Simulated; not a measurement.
Computed with an electronic-structure code on PBE0-D4/def2-TZVP structures; ΔE is electronic, products minus reactants. CCSD(T)/CBS adds triple-zeta CCSD(T) − MP2 to the extrapolated MP2 energy (def2 sets, frozen cores). This one scheme is used for every species. Functionals use def2-TZVPP. One conformer a species, not always the lowest.

`BN(C)CN` + `BO` → `BOCN` + `BNC`  (substitution at a C–N bond)

```csv
level,ΔE (kJ/mol)
r2SCAN-D4,2.8
B2PLYP,-0.6
HF/def2-QZVPP,-10.7
SCS-MP2/def2-QZVPP,6.3
```

(1) What does CCSD(T)/CBS give? (Estimate.)

Largest T1 diagnostic among the species: 0.014.

## Answers

(1) Computed: +7.2 kJ/mol. The listed levels differ from it by -4.4, -7.8, -17.9, -0.9 kJ/mol.

The D4 term adds +6.5 kJ/mol with B3LYP and +3.6 kJ/mol with PBE0; it sums over pairs of atoms, weighted by their polarisabilities, and B3LYP, whose exchange is more repulsive, gets the larger term. In def2-TZVPP, CCSD(T) changes the Hartree–Fock value by +17.7 kJ/mol (the triples alone add +2.1 kJ/mol) and MP2 changes it by +21.7 kJ/mol.

B3LYP here is the variant with VWN-RPA as its local correlation; programs differ in this.

CCSD(T)/CBS has its own doubt, a few kJ/mol and more with outer-core shells, so smaller differences from it don't rank the levels.

Wall-clock times of runs on species here (5 to 14 atoms): PBE0-D4/def2-TZVPP single point (4 runs), 0.65 to 3.1 s each; CCSD(T)/def2-TZVPP single point (4 runs), 2.5 to 90 s each. They ran on 2 to 4 threads of various AMD EPYC and Arm Neoverse processors (where recorded). Some hosts were shared with other jobs. The program was a development build.
